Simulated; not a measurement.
One composition, many first guesses: [C3H9O2Si]+. Multiplicity 1 throughout.

Start A:

```xyz
15

C     -2.1391    -1.8973    -0.0580
O     -0.7596    -1.5751    -0.1450
Si     0.2878    -0.4096    -0.0773
C      2.1438    -0.4533    -0.2637
O     -0.2590     1.0308     0.1697
C      0.0841     2.4000     0.3206
H     -2.7406    -1.1868    -0.6207
H     -2.2619    -2.8960    -0.4738
H     -2.4446    -1.8956     0.9869
H      2.6366     0.0400     0.5741
H      2.5241    -1.4723    -0.3271
H      2.4572     0.0760    -1.1640
H     -0.8344     2.9305     0.5677
H      0.4955     2.7847    -0.6117
H      0.8105     2.5239     1.1224
```
Charge +1, spin multiplicity 1.

Method: PBE0/def2-TZVP, restricted.

|  | start | first stationary point | final structure | point group; torsions C1-O2-Si3-C4, C4-Si3-O5-C6 (°) | ΔE (kcal/mol) |
|---|---|---|---|---|---|
| A | torsions set: C1-O2-Si3-C4 = 180 deg, C4-Si3-O5-C6 = 0 deg | minimum | same bonds | Cs; 180, 0 | 0.0 |
| B | reference geometry (rough xTB geometry) | very flat minimum | same bonds | C1; 1, 179 | 0.0 |
| C | torsions set: C1-O2-Si3-C4 = 0 deg, C4-Si3-O5-C6 = 0 deg | very flat minimum | same bonds | C1; 0, 0 | 2.7 |
| D | flat 2D drawing taken as the geometry | minimum | same bonds | Cs; 180, 0 | 0.0 |
| E | torsions set: C1-O2-Si3-C4 = 90 deg, C4-Si3-O5-C6 = 60 deg | minimum | same bonds | Cs; 180, 0 | 0.0 |
| F | torsions set: C1-O2-Si3-C4 = 60 deg, C4-Si3-O5-C6 = 90 deg | minimum | same bonds | C1; 0, -179 | 0.0 |

ΔE is the electronic energy of the final structure above the lowest one found. Bonds are judged by distance (1.2 times the sum of covalent radii, 1.32 for bridging hydrogen, 1.5 where pieces are held stiffly; atoms across a flat four-ring of two O, N, S or halogen bridges, and doubly bridged s-block atoms, are not joined). These are local relaxations, not a global search.
D: The run left the plane of its flat start without a push: numerical noise or an electronic solution of lower symmetry broke it.
